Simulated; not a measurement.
**Two structures, one formula**

Two relaxed structures of CH4BNS, singlet (PBE0-D4/def2-TZVP; forces vanish, vibrations not checked).

A:

B1  (0.066, 1.181, -0.564)
C2  (-0.074, -0.270, -0.092)
N3  (0.042, -1.096, 0.914)
S4  (-0.535, -0.498, -1.669)
H5  (-0.832, 1.942, -0.345)
H6  (1.152, 1.579, -0.872)
H7  (-0.163, -2.079, 0.815)
H8  (0.343, -0.760, 1.814)
(Å)

B:

```json
{"atom": "B1", "x (Å)": "-0.6245", "y (Å)": "0.1180", "z (Å)": "-0.7880"}
{"atom": "C2", "x (Å)": "-0.2257", "y (Å)": "-0.5491", "z (Å)": "0.3886"}
{"atom": "N3", "x (Å)": "0.1917", "y (Å)": "-1.0655", "z (Å)": "1.4689"}
{"atom": "S4", "x (Å)": "-0.5194", "y (Å)": "-0.6044", "z (Å)": "-2.4658"}
{"atom": "H5", "x (Å)": "-1.0660", "y (Å)": "1.2165", "z (Å)": "-0.6128"}
{"atom": "H6", "x (Å)": "-1.0605", "y (Å)": "0.4429", "z (Å)": "-3.1023"}
{"atom": "H7", "x (Å)": "-0.3980", "y (Å)": "-1.6367", "z (Å)": "2.0704"}
{"atom": "H8", "x (Å)": "1.1452", "y (Å)": "-0.9474", "z (Å)": "1.8066"}
```

Program: an electronic-structure code. Basis: def2-TZVPP. Cores are frozen in the correlated methods. B3LYP uses VWN-RPA correlation.

(1) Which structure is lower at CCSD(T), and by how much? (Judge from chemistry; the value comes from the calculation.)

T1 diagnostic: at most 0.019.

Answers

(1) Computed: A, by 71.7 kJ/mol (electronic energy, against the other). By their contacts, A is CH₄BNS ([NH2][C]1[BH2][S]1) and B is CH₄BNS ([NH2][C][BH][SH]).

All methods give the same order:

```json
{"method": "PBE-D4", "E(B) − E(A) (kJ/mol)": "78.4"}
{"method": "r2SCAN-D4", "E(B) − E(A) (kJ/mol)": "78.2"}
{"method": "PBE0-D4", "E(B) − E(A) (kJ/mol)": "76.4"}
{"method": "B3LYP-D4", "E(B) − E(A) (kJ/mol)": "66.0"}
{"method": "wB97M-V", "E(B) − E(A) (kJ/mol)": "67.0"}
{"method": "HF", "E(B) − E(A) (kJ/mol)": "44.3"}
{"method": "MP2", "E(B) − E(A) (kJ/mol)": "89.2"}
{"method": "CCSD", "E(B) − E(A) (kJ/mol)": "64.3"}
{"method": "CCSD(T)", "E(B) − E(A) (kJ/mol)": "71.7"}
```

Labels in which every atom is bracketed show which atoms are joined, not bond orders.

For scale, one of the runs: CCSD(T)/def2-TZVPP, 191 basis functions, launched by `dft run in.yaml --threads 2 --pin off --events-out ev --progress --plain --max-ram 4352MiB`. Time: 42 s of wall clock on 2 CPU threads of an Arm Neoverse V2; the host was shared. Peak host memory: 2.1 GiB.
